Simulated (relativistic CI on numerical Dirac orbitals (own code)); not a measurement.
Calculated levels, Pa+

These numbers are calculated, not measured: Dirac-Coulomb-Breit CI, KLI orbitals optimised for each configuration, model QED (radiative potential, 1s self-energy scaled to tabulated hydrogen-like ionisation energies), valence Slater integrals scaled by 0.85, P86 correlation energy added to each configuration (own radial code, finite nucleus).

Configurations in the expansion (outside the closed core [Rn]): 5f2 7s2, 5f2 7s 6d, 5f 7s 6d2, 5f 7s2 6d, 5f2 7s 7p, 5f3 7s, 5f2 6d 7p, 5f3 6d, 5f4, 5f 7s2 7p, 5f2 7s 7d, 5f 7s2 7d, 5f2 6d2, 5f 6d3, 5f 6d2 7p, 7s2 6d2, 7s 6d3, 7s 6d2 7p, 7s 6d2 7d. Double excitations out of closed p, d and f shells are left out; levels of such configurations are missing from the list, as are those of other unlisted configurations, and high levels can miss mixing partners.

```tsv
No.	Configuration	Term	J	E (eV)	%	Landé g	jj configuration (%)
1	5f2 7s 6d	5K	5	0.0000	78	0.703	5f5/2^2 7s 6d3/2 (91)
2	5f 7s 6d2	5H°	3	0.1107	71	0.568	5f5/2 7s 6d3/2^2 (71)
3	5f 7s 6d2	5I°	4	0.1124	49	0.715	5f5/2 7s 6d3/2^2 (75)
4	5f2 7s 6d	5K	6	0.1220	38	0.918	5f5/2^2 7s 6d3/2 (75)
5	5f 7s 6d2	5H°	4	0.2365	39	0.870	5f5/2 7s 6d3/2^2 (41)
6	5f2 7s 6d	5I	4	0.2383	71	0.641	5f5/2^2 7s 6d3/2 (69)
7	5f 7s 6d2	5I°	5	0.3206	57	0.941	5f5/2 7s 6d3/2^2 (54)
8	5f2 7s 6d	5G	2	0.3207	77	0.404	5f5/2^2 7s 6d3/2 (62)
9	5f 7s2 6d	3H°	4	0.3923	19	0.800	5f5/2 6d3/2 (23)
10	5f2 7s 6d	5I	5	0.4017	57	0.914	5f5/2^2 7s 6d3/2 (54)
11	5f2 7s 6d	5K	6	0.4039	35	0.844	5f5/2^2 6d3/2^2 (44)
12	5f2 7s 6d	5G	3	0.4297	65	0.916	5f5/2^2 7s 6d3/2 (53)
13	5f2 7s2	3H	4	0.4345	52	0.805	5f5/2^2 (56)
14	5f 7s 6d2	5H°	5	0.4869	47	1.078	5f5/2 7s 6d3/2 6d5/2 (71)
15	5f2 7s 6d	5K	7	0.5156	69	1.053	5f5/2 5f7/2 7s 6d3/2 (47)
16	5f2 7s 6d	5H	3	0.5189	80	0.556	5f5/2^2 7s 6d3/2 (65)
17	5f2 7s 6d	3H	5	0.5212	53	1.038	5f5/2^2 7s 6d5/2 (54)
18	5f2 7s 6d	3H	4	0.5356	55	0.858	5f5/2^2 7s 6d5/2 (36)
19	5f 7s2 6d	3F°	2	0.5527	29	0.735	5f5/2 6d3/2 (35)
20	5f2 7s 6d	3H	6	0.5552	26	1.032	5f5/2^2 7s 6d5/2 (44)
21	5f 7s 6d2	5D°	0	0.6129	57		5f5/2 7s 6d3/2^2 (63)
22	5f 7s 6d2	5I°	6	0.6169	70	1.068	5f5/2 7s 6d3/2 6d5/2 (62)
23	5f2 7s 6d	5G	4	0.6272	44	1.045	5f5/2^2 7s 6d3/2 (31)
24	5f 7s 6d2	5H°	4	0.6322	20	1.026	5f5/2 7s 6d3/2 6d5/2 (35)
25	5f2 7s 6d	1H	5	0.6473	33	0.908	5f5/2 5f7/2 7s 6d3/2 (71)
26	5f 7s 6d2	5D°	1	0.6883	38	1.199	5f5/2 7s 6d3/2^2 (64)
27	5f 7s 6d2	3G°	3	0.6906	25	0.833	5f5/2 7s 6d3/2 6d5/2 (40)
28	5f2 6d2	5L	6	0.6988	45	0.851	5f5/2 5f7/2 7s 6d3/2 (23)
29	5f 7s 6d2	5F°	1	0.7218	49	0.439	5f5/2 7s 6d3/2^2 (41)
30	5f2 7s 6d	5H	4	0.7312	36	0.943	5f5/2 5f7/2 7s 6d3/2 (29)
31	5f 7s 6d2	5H°	5	0.7397	25	1.024	5f5/2 6d3/2^2 6d5/2 (20)
32	5f2 7s 6d	5I	6	0.7457	53	1.071	5f5/2 5f7/2 7s 6d3/2 (66)
33	5f 6d3	5I°	4	0.7772	57	0.684	5f5/2 6d3/2^2 6d5/2 (28)
34	5f 7s 6d2	5F°	2	0.7821	39	0.982	5f5/2 7s 6d3/2 6d5/2 (37)
35	5f2 6d2	5L	7	0.7885	67	0.950	5f5/2^2 6d3/2 6d5/2 (46)
36	5f2 7s2	3F	2	0.8139	59	0.707	5f5/2^2 (57)
37	5f 7s 6d2	5H°	6	0.8358	76	1.199	5f5/2 7s 6d5/2^2 (29)
38	5f 7s 6d2	3F°	3	0.8481	20	1.026	5f5/2 7s 6d3/2 6d5/2 (20)
39	5f 7s 6d2	3G°	4	0.8570	37	1.032	5f5/2 7s 6d3/2 6d5/2 (42)
40	5f2 7s 6d	3G	3	0.8570	31	0.931	5f5/2^2 7s 6d3/2 (31)
41	5f 6d3	5G°	2	0.8600	27	0.635	5f5/2 7s 6d3/2 6d5/2 (29)
42	5f 7s 6d2	3G°	5	0.8630	49	1.157	5f5/2 7s 6d5/2^2 (34)
43	5f2 7s 6d	5H	5	0.8689	40	1.068	5f5/2 5f7/2 7s 6d3/2 (38)
44	5f2 7s 6d	3I	5	0.8823	27	1.007	5f5/2 5f7/2 7s 6d3/2 (22)
45	5f2 6d2	5I	4	0.8887	63	0.673	5f5/2^2 6d3/2^2 (39)
```

Energies count from the lowest computed level; ° marks odd parity. Filled j subshells are mostly left out of the jj labels.

The mean weight of the leading LS term, summed over parents, in these 45 levels is 48 %, and that of the leading jj configuration (from the same eigenvectors) 47 %.

For a near-neutral ion this model can misplace configurations by up to about 10,000 cm⁻¹ (more where the count of f electrons changes) and terms by 10 to 25 % of their spread. Rates follow the energies as ν³ (E1, M1) or ν⁵ (E2), so they and the lifetimes can be off by large factors. The fine structure of a lone outer electron comes out too small, for d and f at times inverted, and misplaced configurations move strength between like terms. 7 of the 16 excited levels that our extract of the measured tables holds in this range could be paired (the sources list more); they are missed by 3122 cm⁻¹ on average and 4805 at most, and levels without a partner can miss by more. Some levels of the ground configuration have no partner and can miss by 10 % or more. The computed lowest level isn't the tabulated ground level, which NIST ASD gives as 5f2 7s2 3H4.

LS names give the leading component of a level, which can be under half, so a name can repeat, a term be missing and a line seem to break the LS rules.

Timing: the run behind this took 7 s on one thread of Intel Xeon Platinum 8488C (Sapphire Rapids). The host was shared, so the time is rough.
